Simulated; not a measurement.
The gradient vanishes at this geometry of H4OSi3.

```xyz
8

Si    -1.3149     0.0371     0.0413
O      1.8922    -0.9200     0.5065
Si     2.4932    -1.0686    -1.0327
Si     0.9789     0.3996    -0.1813
H     -2.0365     1.1298    -0.6665
H     -1.7622     0.0146     1.4612
H     -1.6705    -1.2612    -0.5922
H      1.4197     1.6688     0.4637
```
Charge 0, spin multiplicity 1.

Task: A frequency calculation with PBE0/def2-TZVP, restricted follows. What does it show?

Result: Minimum. Modes (cm⁻¹): 92, 110, 149, 367, 474, 476 (the lowest ones).
